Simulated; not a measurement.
Problem. The uranium ion U74+, configuration [Ar]. Calculated with a radial shooting solver on a logarithmic mesh with Libxc functionals: scalar-relativistic Kohn-Sham, PBEsol, spin-polarised, spherical densities, finite nucleus; Fermi nuclear charge, rms radius 5.8571 fm. Some entries of the table are withheld. Estimate them.

orbital  occ.  eigenvalue (Ry)  r(max) (bohr)
1s          2              (1)            (2)
2s          2        -2052.052        0.04817
2p          6        -1785.257        0.04108
3s          2        -805.6282         0.1320
3p          6        -729.1058            (3)
3d          0        -674.9462         0.1067
4s          0        -421.8653         0.2662

Solution. 
(1) 1s eigenvalue (Ry): -8988.617
(2) 1s r(max) (bohr): 0.008133
(3) 3p r(max) (bohr): 0.1331

Run time: the calculation behind this took 0.13 s of wall time on one thread (processor not recorded).
